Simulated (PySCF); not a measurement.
# Magnetisability: `C1=CC=C2OC=CC2=C1Cl`, C₈H₅ClO

Molfile (atoms numbered from 1):
```
C8H5ClO
     RDKit          3D

 15 16  0  0  0  0  0  0  0  0999 V2000
   -0.4120    3.0570    0.0658 Cl  0  0  0  0  0  0  0  0  0  0  0  0
   -0.6095    1.3430    0.0262 C   0  0  0  0  0  0  0  0  0  0  0  0
   -1.8665    0.7767    0.0078 C   0  0  0  0  0  0  0  0  0  0  0  0
   -2.0230   -0.6098   -0.0236 C   0  0  0  0  0  0  0  0  0  0  0  0
   -0.9397   -1.4645   -0.0378 C   0  0  0  0  0  0  0  0  0  0  0  0
    0.3207   -0.8860   -0.0196 C   0  0  0  0  0  0  0  0  0  0  0  0
    1.5174   -1.5105   -0.0296 O   0  0  0  0  0  0  0  0  0  0  0  0
    2.4603   -0.5400   -0.0037 C   0  0  0  0  0  0  0  0  0  0  0  0
    1.9247    0.7024    0.0226 C   0  0  0  0  0  0  0  0  0  0  0  0
    0.5102    0.5123    0.0123 C   0  0  0  0  0  0  0  0  0  0  0  0
   -2.7371    1.4131    0.0174 H   0  0  0  0  0  0  0  0  0  0  0  0
   -3.0218   -1.0175   -0.0364 H   0  0  0  0  0  0  0  0  0  0  0  0
   -1.0572   -2.5353   -0.0616 H   0  0  0  0  0  0  0  0  0  0  0  0
    3.4814   -0.8687   -0.0077 H   0  0  0  0  0  0  0  0  0  0  0  0
    2.4476    1.6358    0.0459 H   0  0  0  0  0  0  0  0  0  0  0  0
  1  2  1  0
  2  3  1  0
  3  4  2  0
  4  5  1  0
  5  6  2  0
  6  7  1  0
  7  8  1  0
  8  9  2  0
  9 10  1  0
 10  2  2  0
 10  6  1  0
  3 11  1  0
  4 12  1  0
  5 13  1  0
  8 14  1  0
  9 15  1  0
M  END
```

The calculation used PySCF, GIAO B97-2/pcSseg-1 magnetisability, rotational g tensor and spin-rotation constants, non-relativistic, gas phase. Geometry: GFN2-xTB.

How diamagnetic is it, and how anisotropic?

Isotropic -1620 × 10⁻³⁰ J/T², or -97.6 × 10⁻⁶ cm³/mol; principal values -2596, -1151, -1114 × 10⁻³⁰ J/T², anisotropy 1464 × 10⁻³⁰ J/T² (root of half the summed squared differences of the principal values). The susceptibility is in cgs units.

Split it along the inertial axes a, b, c into diamagnetic and paramagnetic parts about the centre of mass, with the quadrupole moment.


| axis | χ (10⁻⁶ cm³/mol) | diamagnetic (10⁻⁶ cm³/mol) | paramagnetic (10⁻⁶ cm³/mol) | summed x² of all electrons (Å²) | quadrupole Θ (D Å) |
| --- | --- | --- | --- | --- | --- |
| a | -68.4 | -744.1 | 675.8 | 246.5 | -2.24 |
| b | -68.0 | -1105.8 | 1037.7 | 161.3 | +11.57 |
| c | -156.3 | -1730.2 | 1573.9 | 14.1 | -9.32 |

Anisotropies 2χaa − χbb − χcc = +87.7 and 2χbb − χaa − χcc = +88.6 × 10⁻⁶ cm³/mol. Θ is traceless in Buckingham's convention.

And the rotational g tensor?


```tsv
axis	rotational constant (GHz)	g	nuclear part	electronic part
a	1.8967	-0.0348	0.5674	-0.6021
b	1.1090	-0.0247	0.5159	-0.5406
c	0.6998	+0.0175	0.5349	-0.5174
```
Asymmetric top; isotopes 12C, 35Cl, 1H, 16O; no vibrational averaging.

Cost: the PySCF run behind this (15 atoms in its input) took 64 s of wall time on one thread of Arm Neoverse N1, with a peak memory of 0.91 GiB. The host was shared with other jobs.
